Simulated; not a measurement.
`[CH3][GeH2][CH]=[Se]` → `[GeH3][CH]=[Se]` + `[CH2]` (triplet)  (formal loss of a carbene)

Computed with an electronic-structure code on PBE0-D4/def2-TZVP structures; ΔE is electronic, products minus reactants. CBS: MP2 limit from def2 TZ/QZ plus the TZ coupled-cluster correction, frozen cores. This one scheme is used for every species. DFT in def2-TZVPP. Triplets are unrestricted, without spin–orbit coupling. For Ge, Se outer-core shells are correlated without core-valence functions, which leaves a few kJ/mol of doubt a bond. Scalar relativity is left out up to krypton. Each species was taken in one conformer, which may not be the lowest.

Q: Is it downhill or uphill in electronic energy at CCSD(T)/CBS, and by how much? (Best estimate.)

A: The calculation gave: Uphill: ΔE = +113.2 kcal/mol.

Q: What do these levels give: PBE0-D4, PBE, SCS-MP2/def2-TZVPP, CCSD/def2-TZVPP, SCS-MP2/def2-QZVPP, CCSD/CBS(def2)? (Best estimate.)

A: Computed: PBE0-D4 111.8, PBE 112.0, SCS-MP2/def2-TZVPP 113.7, CCSD/def2-TZVPP 107.7, SCS-MP2/def2-QZVPP 115.4, CCSD/CBS(def2) 110.3 kcal/mol.

Largest T1 diagnostic among the species: 0.014.

In def2-TZVPP, CCSD(T) changes the Hartree–Fock value by +34.1 kcal/mol (the triples alone add +2.8 kcal/mol) and MP2 changes it by +38.0 kcal/mol. The D4 term adds +2.8 kcal/mol with B3LYP and +1.5 kcal/mol with PBE0; it sums over pairs of atoms, weighted by their polarisabilities, and B3LYP, whose exchange is more repulsive, gets the larger term.

B3LYP here is the variant with VWN-RPA as its local correlation; programs differ in this.

Wall times of runs on species here (3 to 10 atoms): PBE0-D4/def2-TZVPP single point (3 runs), 0.5 to 4.1 s each; PBE0-D4/def2-TZVP relaxation (3 runs), 2.4 to 49 s each; MP2/def2-QZVPP single point (2 runs), 28 to 41 s each; CCSD(T)/def2-TZVPP single point (3 runs), 1 s to 4.6 min each. They ran on 2 to 4 threads of AMD EPYC 7R13 or Arm Neoverse V1. The hosts were shared, so the times are rough. The program was a development build.
